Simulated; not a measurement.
Neutral tantalum, 73 electrons, occupied as [Kr] 4d10 4f14 5s2 5p5.75 5d3 6s2 6p0.25 (fractional occupations, a model configuration). Calculated with a radial shooting solver on a logarithmic mesh with Libxc functionals: scalar-relativistic Kohn-Sham, HCTH/407, spin-polarised, spherical densities, point nucleus; open shells are filled with parallel spins first (spin-orbit coupling, left out, can overturn this in heavy ions).

Unscreened Slater integrals over Kohn-Sham orbitals (hartree). They are taken over the spin-up orbitals.

F0(6p,6p): 0.19167
F2(6p,6p): 0.098526
F0(6p,5d): 0.24170
F2(6p,5d): 0.076825
G1(6p,5d): 0.047634
G3(6p,5d): 0.034145
F0(6p,6s): 0.22500
G1(6p,6s): 0.12321
F0(6p,4f): 0.26050
F2(6p,4f): 0.021193
G2(6p,4f): 0.0051006
G4(6p,4f): 0.0045809
F0(5d,5d): 0.43620
F2(5d,5d): 0.21901
F4(5d,5d): 0.14192
F0(5d,6s): 0.33234
G2(5d,6s): 0.10171
F0(5d,4f): 0.57708
F2(5d,4f): 0.12376
F4(5d,4f): 0.057099
G1(5d,4f): 0.049914
G3(5d,4f): 0.041711
G5(5d,4f): 0.032052
F0(6s,6s): 0.28839
F0(6s,4f): 0.38029
G3(6s,4f): 0.011282
F0(4f,4f): 1.4555
F2(4f,4f): 0.69654
F4(4f,4f): 0.43801
F6(4f,4f): 0.31540

Derived for the open shells (J is the average intra-shell exchange parameter used in DFT+U). 5d: Racah B = F2/49 - 5 F4/441 = 0.002861 hartree, C = 35 F4/441 = 0.01126 hartree, C/B = 3.94, F4/F2 = 0.648, J = (F2 + F4)/14 = 0.02578 hartree. 6p: J = F2/5 = 0.01971 hartree.

The calculation behind this took 0.54 s (wall time) on one thread of Arm Neoverse N1. The host was shared with other jobs, which can slow a run.
